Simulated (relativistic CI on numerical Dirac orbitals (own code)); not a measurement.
Calculated at this level of theory: Dirac-Coulomb-Breit CI, orbitals from a KLI potential per configuration, model QED, unscaled Slater integrals (own radial code, finite nucleus).

Configuration list (outside the closed core [Ne]): 3s2 3p6 3d10, 3s2 3p6 3d9 4s, 3s2 3p6 3d9 4p, 3s2 3p6 3d9 4d, 3s2 3p5 3d10 4s, 3s2 3p6 3d8 4s2, 3s2 3p6 3d9 4f, 3s2 3p6 3d8 4s 4p, 3s2 3p5 3d10 4p, 3s2 3p6 3d8 4s 4d, 3s2 3p6 3d9 5s, 3s2 3p6 3d8 4p2, 3s2 3p5 3d9 4s2, 3s2 3p5 3d10 4d, 3s2 3p6 3d9 5p, 3s2 3p6 3d8 4p 4d, 3s2 3p5 3d10 4f, 3s2 3p5 3d9 4s 4p, 3s2 3p6 3d9 5d, 3s 3p6 3d10 4s, 3s2 3p6 3d9 5f, 3s2 3p6 3d9 5g, 3s2 3p6 3d8 4d2, 3s2 3p5 3d9 4s 4d, 3s2 3p5 3d9 4p2, 3s2 3p4 3d10 4s2, 3s2 3p6 3d9 6s, 3s 3p6 3d9 4s2, 3s 3p6 3d10 4p, 3s2 3p6 3d9 6p, 3s2 3p5 3d10 5s, 3s2 3p5 3d9 4p 4d, 3s2 3p6 3d9 6d, 3s2 3p4 3d10 4s 4p, 3s2 3p5 3d10 5p, 3s 3p6 3d9 4s 4p. Levels of other configurations are missing.

At this charge energies of transitions that change n are usually good to better than 1 %, and those within a shell (Δn = 0) to a few per cent.

Outline of the computed level scheme of Mc LXXXVIII. Lowest level of each configuration: 3s2 3p6 3d10 1S_0 at 0.00 eV; 3s2 3p6 3d9 4s 3D_3 at 4098.98 eV; 3s2 3p6 3d9 4p 3P°_2 at 4309.49 eV; 3s2 3p5 3d10 4s 3P°_2 at 5342.76 eV; 3s2 3p5 3d10 4p 3P_1 at 5552.04 eV; 3s2 3p6 3d9 4d 3P_1 at 5763.98 eV; 3s2 3p6 3d9 4f 3P°_0 at 6242.17 eV.

Some strong electric-dipole decays among the lowest 45 levels: 3s2 3p5 3d10 4s 1P°_1 → 3s2 3p6 3d10 1S_0 (3.1e+14 s⁻¹); 3s2 3p6 3d9 4p 3D°_1 → 3s2 3p6 3d10 1S_0 (1.0e+14 s⁻¹); 3s2 3p6 3d9 4p 1P°_1 → 3s2 3p6 3d10 1S_0 (5.2e+13 s⁻¹); 3s2 3p6 3d9 4d 3P_1 → 3s2 3p6 3d9 4p 3P°_2 (5.0e+13 s⁻¹); 3s2 3p6 3d9 4p 1P°_1 → 3s2 3p6 3d9 4s 1D_2 (4.5e+13 s⁻¹); 3s2 3p6 3d9 4d 3G_3 → 3s2 3p6 3d9 4p 3F°_2 (4.2e+13 s⁻¹); 3s2 3p6 3d9 4d 3G_4 → 3s2 3p6 3d9 4p 3F°_3 (4.2e+13 s⁻¹); 3s2 3p6 3d9 4p 3F°_3 → 3s2 3p6 3d9 4s 3D_2 (3.7e+13 s⁻¹).

LS names give the leading component of a level, which can be under half, so a name can repeat, a term be missing and a line seem to break the LS rules.

Run time: the run behind this needed 7.3 s on one thread (processor not recorded).
